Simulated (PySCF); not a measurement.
The aim was a calculation of C$_{2}$H$_{6}$Se, charge +1, doublet, geometry from GFN2-xTB (a state made from the parent by changing its charge; the spin is typed, not shown lowest) with HF/def2-SVP (PySCF).

The PySCF input:
```python
from pyscf import gto, scf

mol = gto.Mole()
mol.atom = '''
    C     1.436470   -0.331923    0.772336
    Se    0.017764    0.164309   -0.425847
    C    -1.497411   -0.231766    0.688597
    H     1.393350   -1.403507    0.971916
    H     2.392745   -0.089717    0.313587
    H     1.333710    0.202497    1.716881
    H    -1.448497   -1.264247    1.034894
    H    -2.410755   -0.076873    0.118171
    H    -1.498872    0.427462    1.557735
'''
mol.basis = 'def2-svp'
mol.charge = 1
mol.spin = 3
mol.verbose = 4
mol.build()

mf = scf.UHF(mol)
mf.kernel()
```

It wrote (shortened):

```
PySCF version 2.14.0

[INPUT] verbose = 4
[INPUT] num. atoms = 9
[INPUT] num. electrons = 51
[INPUT] charge = 1
[INPUT] spin (= nelec alpha-beta = 2S) = 3
[INPUT] symmetry False subgroup None
[INPUT] Mole.unit = angstrom
[INPUT] Symbol           X                Y                Z      unit          X                Y                Z       unit  Magmom
[INPUT]  1 C      1.436470000000  -0.331923000000   0.772336000000 AA    2.714534886154  -0.627243564444   1.459503516142 Bohr   0.0
[INPUT]  2 Se     0.017764000000   0.164309000000  -0.425847000000 AA    0.033569094877   0.310499009801  -0.804734200968 Bohr   0.0
[INPUT]  3 C     -1.497411000000  -0.231766000000   0.688597000000 AA   -2.829696685911  -0.437974264986   1.301259740197 Bohr   0.0
[INPUT]  4 H      1.393350000000  -1.403507000000   0.971916000000 AA    2.633049895663  -2.652243843910   1.836655056083 Bohr   0.0
[INPUT]  5 H      2.392745000000  -0.089717000000   0.313587000000 AA    4.521632735922  -0.169540558718   0.592593546224 Bohr   0.0
[INPUT]  6 H      1.333710000000   0.202497000000   1.716881000000 AA    2.520346629594   0.382663871046   3.244434878469 Bohr   0.0
[INPUT]  7 H     -1.448497000000  -1.264247000000   1.034894000000 AA   -2.737262622254  -2.389080583803   1.955666227956 Bohr   0.0
[INPUT]  8 H     -2.410755000000  -0.076873000000   0.118171000000 AA   -4.555666703426  -0.145268916374   0.223310825866 Bohr   0.0
[INPUT]  9 H     -1.498872000000   0.427462000000   1.557735000000 AA   -2.832457575779   0.807786108659   2.943692524649 Bohr   0.0

nuclear repulsion = 188.167015001097
number of shells = 42
number of NR pGTOs = 164
number of NR cGTOs = 90
basis = def2-svp
ecp = {}

******** <class 'pyscf.scf.uhf.UHF'> ********
method = UHF
initial guess = minao
damping factor = 0
level_shift factor = 0
DIIS = <class 'pyscf.scf.diis.CDIIS'>
diis_start_cycle = 1
diis_space = 8
diis_damp = 0
SCF conv_tol = 1e-09
SCF conv_tol_grad = None
SCF max_cycles = 50
direct_scf = True
direct_scf_tol = 1e-13
number electrons alpha = 27  beta = 24
Set gradient conv threshold to 3.16228e-05
init E= -2477.9553460754

cycle= 1 E= -2478.05253055459  delta_E= -0.0972  |g|= 0.338  |ddm|= 5.89
cycle= 2 E= -2478.15784272935  delta_E= -0.105  |g|= 0.16  |ddm|= 3.04
cycle= 3 E= -2478.17570597831  delta_E= -0.0179  |g|= 0.0511  |ddm|= 0.335
cycle= 4 E= -2478.18148050648  delta_E= -0.00577  |g|= 0.02  |ddm|= 0.48
cycle= 5 E= -2478.18253310444  delta_E= -0.00105  |g|= 0.00861  |ddm|= 0.171
cycle= 6 E= -2478.18272610653  delta_E= -0.000193  |g|= 0.00344  |ddm|= 0.0404
cycle= 7 E= -2478.18275511584  delta_E= -2.9e-05  |g|= 0.000982  |ddm|= 0.0125
cycle= 8 E= -2478.18275694515  delta_E= -1.83e-06  |g|= 0.000311  |ddm|= 0.00355
cycle= 9 E= -2478.18275709563  delta_E= -1.5e-07  |g|= 0.000139  |ddm|= 0.000675
cycle= 10 E= -2478.18275712227  delta_E= -2.66e-08  |g|= 5.87e-05  |ddm|= 0.000469
cycle= 11 E= -2478.18275712901  delta_E= -6.74e-09  |g|= 2.37e-05  |ddm|= 0.000223
cycle= 12 E= -2478.18275713024  delta_E= -1.23e-09  |g|= 7.47e-06  |ddm|= 7.91e-05
cycle= 13 E= -2478.18275713034  delta_E= -1.03e-10  |g|= 3.12e-06  |ddm|= 2.4e-05
Extra cycle  E= -2478.18275713036  delta_E= -1.91e-11  |g|= 1.76e-06  |ddm|= 6.63e-06
converged SCF energy = -2478.18275713036  <S^2> = 3.7628109  2S+1 = 4.0064003
```

Why isn't this the intended calculation, and what should change?

The spin was typed as 3, another state of the same parity. The run ends without an error, but with the wrong result: -2478.18276 Eh against -2478.43903 Eh for the correct input (160.8 kcal/mol). Signs: electrons (alpha, beta) 27, 24 in place of 26, 25; <S^2> 3.76 in place of 0.76. Mend: spin=1.
```diff
 mol.charge = 1
-mol.spin = 3
+mol.spin = 1
 mol.build()
```
